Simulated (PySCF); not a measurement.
# Electron correlation in Ac³⁺ (actinium, charge +3)

Starting occupation: [Rn]. All numbers are calculated (PySCF 2.14, X2C-1e with screened-nucleus spin-orbit coupling, Gaussian nucleus, in dyall-v2z with one added diffuse shell each of s, p, d, f type (27s24p18d11f, 266 functions)). Frozen: [Xe] 4f14; 18 electrons correlated; the 212 highest virtual spinors left out.

MP2 pair energies summed by pair of shells (mhartree):

| pair | energy | share (%) |
| --- | --- | --- |
| 5d3/2-5d5/2 | -124.12 | 23.5 |
| 5d5/2-5d5/2 | -90.23 | 17.1 |
| 5d5/2-6p3/2 | -52.36 | 9.9 |
| 5d3/2-5d3/2 | -40.67 | 7.7 |
| 6p3/2-6p3/2 | -38.46 | 7.3 |
| 6p1/2-6p3/2 | -33.37 | 6.3 |
| 5d3/2-6p3/2 | -33.30 | 6.3 |
| 5d5/2-6p1/2 | -29.28 | 5.5 |
| 5d5/2-6s1/2 | -22.71 | 4.3 |
| 5d3/2-6p1/2 | -20.31 | 3.8 |
| 5d3/2-6s1/2 | -14.94 | 2.8 |
| 6p3/2-6s1/2 | -11.06 | 2.1 |
| 6p1/2-6p1/2 | -7.92 | 1.5 |
| 6p1/2-6s1/2 | -5.29 | 1.0 |
| 6s1/2-6s1/2 | -3.65 | 0.7 |

Total MP2 correlation energy: -527.67 mhartree.

The virtual space was cut to 104 spinors, which keep -516.56 of the -527.67 mhartree of MP2 correlation.

```csv
level,correlation energy (mhartree)
CCSD,-473.59
(T),-4.24
CCSD(T),-477.83
```

Diagnostics: T1 = 0.0025, largest double amplitude 0.033.

Cost of the coupled-cluster step: 1500 s of wall time on 8 threads of AMD EPYC 7R43 64-Core Processor (shared host), for 18 occupied and 104 virtual spinors.

Iterations:

```
Init t2, MP2 energy = -0.516562004742717
CCSD nocc = 18, nmo = 122
Init t2, MP2 energy = -0.516562004742717
Init E_corr(GCCSD) = -0.516562004742717
cycle = 1  E_corr(GCCSD) = -0.464647099096663  dE = 0.0519149056  norm(t1,t2) = 0.0399945
cycle = 2  E_corr(GCCSD) = -0.474423237871624  dE = -0.00977613877  norm(t1,t2) = 0.00767152
cycle = 3  E_corr(GCCSD) = -0.473392191555179  dE = 0.00103104632  norm(t1,t2) = 0.00154762
cycle = 4  E_corr(GCCSD) = -0.473598587192315  dE = -0.000206395637  norm(t1,t2) = 0.000444894
cycle = 5  E_corr(GCCSD) = -0.473594805684413  dE = 3.7815079e-06  norm(t1,t2) = 3.08642e-05
cycle = 6  E_corr(GCCSD) = -0.473592895326759  dE = 1.91035765e-06  norm(t1,t2) = 4.09184e-06
cycle = 7  E_corr(GCCSD) = -0.473593061333833  dE = -1.66007074e-07  norm(t1,t2) = 7.30852e-07
cycle = 8  E_corr(GCCSD) = -0.473593066287519  dE = -4.95368596e-09  norm(t1,t2) = 7.59135e-08
GCCSD converged
E(GCCSD) = -25747.7713469199  E_corr = -0.4735930662875188
```

This basis was not built for core-valence correlation, so the inner-shell part is incomplete.
